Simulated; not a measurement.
Reactions of `CCCC(=O)O`.

Isolated molecules relaxed with PBE0-D4/def2-TZVP; ΔE leaves out vibrations. CBS: MP2 limit from def2 TZ/QZ plus the TZ coupled-cluster correction, frozen cores. This one scheme is used for every species. DFT in def2-TZVPP. Triplets are unrestricted, without spin–orbit coupling. def2 core potentials past Kr. For Se, Sn outer-core shells are correlated without core-valence functions, which leaves a few kJ/mol of doubt a bond. Scalar relativity is left out up to krypton. Each species was taken in one conformer, which may not be the lowest.

| reaction | PBE0-D4 (eV) |
| --- | --- |
| `CCCC(=O)O` → `CCC(=O)OC` | 0.42 |
| `CCCC(=O)O` + `[OH][Sn]([OH])([F])[F]` → `C[O][Sn]([OH])([F])[F]` + `CCC(=O)O` | 0.59 |
| `CCCC(=O)O` + ethane → `CCCCC(=O)O` + CH₄ | -0.12 |
| `CCCC(=O)O` + CH₃OH → `COCC(=O)O` + ethane | 0.42 |
| `CCCC(=O)O` + H₂ → `CCC(=O)O` + CH₄ | -0.76 |
| `CCCC(=O)O` + H₂Se → `O=C(O)[SeH]` + propane | 0.09 |
| `CCCC(=O)O` → `[CH2]` (triplet) + `CCC(=O)O` | 4.45 |
| `CCCC(=O)O` + `O[Si](O)(O)S` → `CCS[Si](O)(O)O` + acetic acid | 0.03 |
| `CCCC(=O)O` → `C=COCCO` | 1.91 |

Question: Give the CCSD(T)/CBS values in the same order. (Best estimate.)

Answer: the program gave: 0.42, 0.61, -0.13, 0.49, -0.72, 0.16, 4.49, 0.07, 1.83 eV.

Largest T1 diagnostic: 0.015, for `[OH][Sn]([OH])([F])[F]`.

Wall times of runs on species here: PBE0-D4/def2-TZVP vibrational analysis (14 runs), 0.15 s to 3.1 min each. They ran on 2 to 4 threads of various AMD EPYC, Arm Neoverse and Intel Xeon processors (where recorded), plus one NVIDIA H100 GPU for 2 of the runs. Some shared hosts and GPUs; development build.
